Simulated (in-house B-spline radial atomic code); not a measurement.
Ionisation energies along the 9-electron series, configuration [He] 2s2 2p5, as differences of self-consistent energies. Dirac energy differences include first-order Breit, QED and recoil terms. NIST's values go from ground level to ground level; the uncertainty of those that are theory runs from under 0.1 % in few-electron ions to several per cent in heavy many-electron ones. Computed with a radial B-spline atomic code at the basis-set limit: Dirac-Hartree-Fock, average of the configuration, finite nuclei.

```tsv
ion	configuration after	ionisation energy (eV)	IE/(q+1)² (eV)	Breit and QED recoil part (eV)	tabulated value (eV)	tabulated kind	computed minus tabulated (eV)
Lr94+	[He] 2s2 2p4	35240.6	3.9048	-98.614	32900	tabulated theory	2341
Rf95+	[He] 2s2 2p4	?	?	?	?	tabulated theory	?
Db96+	[He] 2s2 2p4	36903.9	3.9222	-106.42	34300	tabulated theory	2604
Sg97+	[He] 2s2 2p4	37757.3	3.9314	-110.55	35000	tabulated theory	2757
Bh98+	[He] 2s2 2p4	38625.8	3.941	-114.84	35700	tabulated theory	2926
Hs99+	[He] 2s2 2p4	39509.7	3.951	-119.29	36400	tabulated theory	3110
Mt100+	[He] 2s2 2p4	?	?	?	?	tabulated theory	?
Ds101+	[He] 2s2 2p4	41325.7	3.9721	-128.73	37900	tabulated theory	3426
```

**Question.** Fill in the row of Rf95+.

**Answer.** ionisation energy (eV): 36065.1; IE/(q+1)² (eV): 3.9133; Breit and QED recoil part (eV): -102.45; tabulated value (eV): 33600; computed minus tabulated (eV): 2465.

**Question.** Fill in the row of Mt100+.

**Answer.** ionisation energy (eV): 40409.5; IE/(q+1)² (eV): 3.9613; Breit and QED recoil part (eV): -123.91; tabulated value (eV): 37200; computed minus tabulated (eV): 3210.

Where a p, d or f electron is removed, the computed value is a mean over both j, so it misses the tabulated one by a part of the spin-orbit splitting; averaging over terms and missing correlation add to the gap, relatively most at low charge.

Cost: 16 timed runs behind this took 0.12 to 0.67 s of wall time each (median 0.36 s), on one thread (processor not recorded).
